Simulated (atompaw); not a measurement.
# tungsten (W) PAW (atompaw): all-electron and pseudo phase curves

- Element: tungsten (W)
- Generator: atompaw 4.2.0.5
- Type: PAW
- Functional: PBE
- Relativity: scalar-relativistic
- Frozen core: [Kr] 4d10 4f14
- Valence charge: 14
- Reference configuration: 5s2 5p6 5d4 6s1 6p0 (charge +1)
- Partial waves: 5s (bound): rc 1.75 bohr; 6s (bound): rc 2.15 bohr; 5p (bound): rc 1.45 bohr; 6p (bound, empty): rc 2.15 bohr; 5d (bound): rc 0.65 bohr; 5d channel at 4.15 Ry: rc 2.15 bohr
- Local potential: bessel scheme, radius 2.00 bohr
- Core correction: smooth core density matched at 2.10 bohr
- Augmentation charge: sinc compensation charge, radius 2.15 bohr; PAW radius 2.15 bohr; waves and projectors: custom rrkj gramschmidtortho

The phase is arctan(r·u′/u) with u = r·R(r), unwrapped; energies in Ry, scanned from -8 to 5 Ry. A pole is an energy at which the radial function vanishes at the test radius. The pseudo phase is shifted by a multiple of π to meet the all-electron one at the reference energy, and phase errors are pseudo minus all-electron; the curves can meet again beyond the range given. Levels narrower than the energy grid can be missing from the lists of poles.

Problem. For each channel, where are the poles, and over which energies does the pseudopotential scatter like the atom?

Solution.

```csv
channel,radius (bohr),reference energy (Ry),"poles, all-electron","poles, pseudo",unbroken range about the reference energy with phases within 0.05 rad,phase error 1 Ry above the reference energy (rad)
s,2.15,-0.90,"-6.21, 4.84","-6.21, 4.23",the whole range,-0.011
p,2.15,-0.50,-3.32,-3.32,below 1.7,+0.002
d,2.15,-0.86,0.58,0.56,the whole range,-0.002
```

Phases in the p channel:

```csv
E (Ry),all-electron,pseudo
-8.00,1.375,1.376
-7.52,1.365,1.366
-7.04,1.352,1.353
-6.56,1.337,1.338
-6.08,1.316,1.317
-5.60,1.285,1.287
-5.12,1.234,1.235
-4.64,1.118,1.120
-4.16,0.534,0.538
-3.68,-1.336,-1.336
-3.20,-1.609,-1.609
-2.72,-1.698,-1.698
-2.24,-1.752,-1.752
-1.76,-1.797,-1.796
-1.28,-1.842,-1.842
-0.80,-1.894,-1.894
-0.32,-1.961,-1.961
0.16,-2.056,-2.056
0.64,-2.208,-2.205
1.12,-2.478,-2.466
1.60,-2.974,-2.934
2.08,-3.608,-3.546
2.56,-4.042,-3.989
3.04,-4.274,-4.232
3.52,-4.407,-4.371
4.00,-4.491,-4.459
4.48,-4.549,-4.519
4.96,-4.592,-4.563
```

Timing: the atompaw run behind this took 27 s on one thread (processor not recorded).
